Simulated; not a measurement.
A set of 12 reactions (ligand exchange), with CCSD(T)/CBS values in kJ/mol:

```tsv
reaction	ΔE
`CO[Si@@H](N)[Si@H](N)F` + `N[SiH](N)O` → `N[Si@H](O)N[Si@@H](N)F` + `CO[SiH2]N`	-104.7
`O[SiH2]S[Si](F)(Cl)Cl` + NH₃ → `N[Si](F)(Cl)Cl` + `O[SiH2]S`	-3.9
`CCBS[SiH3]` + H₂Se → `CCB[SeH]` + `[SiH3]S`	0.2
`FC#[C][GeH2][SiH3]` + `C#CO` → `C#C[O][GeH2][SiH3]` + `C#CF`	-15.5
`C[SiH]([SiH3])[AsH2]` + `OB(S)Cl` → `[SiH3]OB(S)Cl` + `C[SiH2][AsH2]`	-77.5
`O[SiH2]S[Si](F)(Cl)Cl` + `CN[SiH2]F` → `CN([SiH2]O)[SiH2]F` + `F[Si](S)(Cl)Cl`	5.1
`[Cl][GeH2][NH][SiH](Cl)Cl` + `C=C[SiH2]S` → `C=C[SiH2]S[SiH](Cl)Cl` + `[NH2][GeH2][Cl]`	2.6
`C[Se][Ti]([Cl])([Cl])[Cl]` + H₂S → `[SH][Ti]([Cl])([Cl])[Cl]` + `C[SeH]`	21.7
`C=C[Si](O)(Cl)Cl` + NH₃ → `C=C[Si](N)(O)Cl` + HCl	40.1
`N[SiH](O)S` + H–F → `N[SiH](F)S` + H₂O	-47.2
`[SiH3][CH2][AlH][S][SiH3]` + `NC([SiH3])S` → `NC([SiH3])S[SiH3]` + `[CH3][AlH][S][SiH3]`	-48.1
`N#[C][Ge]([F])([F])[Cl]` + HCl → `[F][Ge]([F])([Cl])[Cl]` + `C#N`	-67.2
```

Gas-phase electronic energies from the program, PBE0-D4/def2-TZVP geometries. CCSD(T)/CBS is the MP2 limit (def2-TZVPP, def2-QZVPP) plus CCSD(T) − MP2 in def2-TZVPP, frozen cores. This one scheme is used for every species. Functionals use def2-TZVPP. B3LYP here is the variant with VWN-RPA as its local correlation; programs differ in this. For As, Ge, Se, Ti outer-core shells are correlated without core-valence functions, which leaves a few kJ/mol of doubt a bond. Scalar relativity is left out up to krypton. Each species was taken in one conformer, which may not be the lowest.

Problem. Give the mean, mean absolute and largest difference (level minus CCSD(T)/CBS, kJ/mol) for: PBE-D4, PBE0-D4, ωB97M-V, PBE, r2SCAN, PBE0, B3LYP, HF/def2-TZVPP, MP2/def2-TZVPP, CCSD/def2-TZVPP, HF/def2-QZVPP, MP2/def2-QZVPP, SCS-MP2/def2-QZVPP, CCSD/CBS(def2). (Estimate.)

Solution. The calculation gave: 
```
             level  mean  mean absolute  largest
            PBE-D4   3.9            8.8     26.8
           PBE0-D4   2.6            6.5     19.0
           ωB97M-V  -1.4            2.5     -9.8
               PBE   3.0            7.9     25.2
            r2SCAN  -0.8            4.3     -8.3
              PBE0   1.7            6.0     17.4
             B3LYP  -2.6            4.8    -13.3
     HF/def2-TZVPP  -7.1           10.4    -27.6
    MP2/def2-TZVPP  -0.1            2.9     -9.0
   CCSD/def2-TZVPP  -1.1            4.4     -9.2
     HF/def2-QZVPP  -7.7           11.3    -30.2
    MP2/def2-QZVPP  -0.3            3.0     -7.5
SCS-MP2/def2-QZVPP  -1.6            2.7    -11.9
    CCSD/CBS(def2)  -1.1            2.1     -5.5
```

The largest T1 diagnostic in the set is 0.026, for `[SH][Ti]([Cl])([Cl])[Cl]` (customary mark 0.02).

CCSD(T)/CBS is a level of theory with its own doubt, and the functionals carry their triple-zeta basis error, so these figures describe this set and don't rank the functionals.

Wall-clock times of runs on species here (2 to 16 atoms): PBE-D4/def2-TZVPP single point (45 runs), 0.2 to 18 s each on 2 to 4 threads, plus one NVIDIA H100 GPU for 10 of the runs; B97M-V/def2-TZVPP single point (34 runs), 0.45 to 25 s each on 2 to 4 threads, plus one NVIDIA H100 GPU for 4 of the runs; MP2/def2-QZVPP single point (34 runs), 3.9 to 48 s each on 2 to 4 threads, plus one NVIDIA H100 GPU for 10 of the runs; PBE0-D4/def2-TZVP vibrational analysis (33 runs), 0.8 s to 9.3 min each on 2 to 4 threads, plus one NVIDIA H100 GPU for 4 of the runs. They ran on various AMD EPYC, Arm Neoverse and Intel Xeon processors (where recorded). Some hosts and some GPUs were shared, and the program was a development build.
